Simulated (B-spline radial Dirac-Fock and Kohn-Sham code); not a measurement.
# Form factor and incoherent scattering function of Bk⁴⁹⁺

System: Bk⁴⁹⁺, configuration [Kr] 4d10 4f2.

The run's input, task.json:

```json
{"items": [{
  "Z": 97,
  "q": 49,
  "cfg": [[1, 0, 2], [2, 0, 2], [2, 1, 6], [3, 0, 2], [3, 1, 6], [3, 2, 10], [4, 0, 2], [4, 1, 6], [4, 2, 10], [4, 3, 2]],
  "A": 247,
  "rrms": 5.8153,
  "do": ["scatter"],
  "s": [0.0, 0.05, 0.1, 0.15, 0.2, 0.25, 0.3, 0.35, 0.4, 0.45, 0.5, 0.6, 0.7, 0.8, 0.9, 1.0, 1.1, 1.2, 1.4, 1.6, 1.8, 2.0, 2.5, 3.0, 3.5, 4.0, 5.0, 6.0],
  "pz": [0, 0.1, 0.2, 0.3, 0.4, 0.5, 0.6, 0.8, 1.0, 1.2, 1.4, 1.6, 1.8, 2.0, 2.5, 3.0, 4.0, 5.0, 7.0, 10.0, 15.0, 20.0, 30.0, 40.0, 60.0, 100.0],
  "hv_scatter": [2000, 5000, 8047.8, 10000, 17479.3, 30000, 50000, 200000]
}]}
```

Run with: `python xray_run.py task.json out`

Model: Dirac-Fock orbitals of the configuration average with a finite nucleus. Program: a radial B-spline solver. f₀ is the Fourier transform of the spherical electron density, S the Waller-Hartree incoherent function, and s = sin θ/λ. The electron scattering factor follows from the Mott-Bethe formula f_e = 0.023934 Å⁻¹·(Z − f₀)/s².

```
s (Å⁻¹)      f₀       S  f_e (Å)
      0  48.000   0.000        –
   0.05  47.957   0.034  469.521
    0.1  47.827   0.136  117.691
   0.15  47.612   0.305   52.536
    0.2  47.313   0.539   29.730
   0.25  46.934   0.834   19.173
    0.3  46.476   1.187   13.436
   0.35  45.944   1.593    9.975
    0.4  45.342   2.049    7.727
   0.45  44.675   2.549    6.184
    0.5  43.947   3.087    5.079
    0.6  42.333   4.258    3.634
    0.7  40.545   5.520    2.758
    0.8  38.635   6.835    2.183
    0.9  36.648   8.169    1.783
      1  34.633   9.497    1.493
    1.1  32.632  10.802    1.273
    1.2  30.680  12.070    1.102
    1.4  27.045  14.483    0.854
    1.6  23.890  16.729    0.684
    1.8  21.278  18.825    0.559
      2  19.186  20.784    0.466
    2.5  15.683  25.078    0.311
      3  13.470  28.478    0.222
    3.5  11.615  31.110    0.167
      4   9.882  33.199    0.130
      5   7.125  36.394    0.086
      6   5.569  38.774    0.061
```

f₀ starts at the number of electrons, 48, and has fallen to half at s ≈ 1.59 Å⁻¹. The sum of ⟨r²⟩ over the electrons is 2.355 bohr². For an ion f_e diverges as s goes to zero, because of the net charge.

Values without a named source are computed, but for edge energies of neutral atoms, which are taken from tables.
